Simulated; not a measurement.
`OBB[SiH3]` + `OCO` → `OCOB[SiH3]` + `BO`  (cleavage of the B–B bond)

Program: an electronic-structure code. Geometries: PBE0-D4/def2-TZVP. ΔE: electronic, gas phase. CBS: MP2 limit from def2 TZ/QZ plus the TZ coupled-cluster correction, frozen cores. This one scheme is used for every species. Functionals use def2-TZVPP. One conformer a species, not always the lowest.

CCSD(T)/CBS gives -35.4 kcal/mol.

(1) Another level gave -33.2 kcal/mol. Which?
A. SCS-MP2/def2-TZVPP
B. PBE0-D4/def2-TZVPP
C. r2SCAN-D4/def2-TZVPP
D. CCSD/def2-TZVPP

Largest T1 diagnostic among the species: 0.014.

## Answers

(1) B. PBE0-D4 -33.2, CCSD/def2-TZVPP -35.4, r2SCAN-D4 -34.4, SCS-MP2/def2-TZVPP -37.2 kcal/mol.

In def2-TZVPP, CCSD(T) changes the Hartree–Fock value by −1.1 kcal/mol (the triples alone add −0.7 kcal/mol) and MP2 changes it by −2.3 kcal/mol. The D4 term adds −1.4 kcal/mol with B3LYP and −0.8 kcal/mol with PBE0; it sums over pairs of atoms, weighted by their polarisabilities, and B3LYP, whose exchange is more repulsive, gets the larger term.

B3LYP here is the variant with VWN-RPA as its local correlation; programs differ in this.

CCSD(T)/CBS has its own doubt, a few kJ/mol and more with outer-core shells, so smaller differences from it don't rank the levels.

Wall times of runs on species here (5 to 12 atoms): PBE0-D4/def2-TZVPP single point (4 runs), 0.65 to 3.1 s each; PBE0-D4/def2-TZVP vibrational analysis (3 runs), 13 s to 2.2 min each. They ran on 2 to 4 threads of various AMD EPYC and Arm Neoverse processors (where recorded). Some hosts were shared, so the times are rough. The program was a development build.
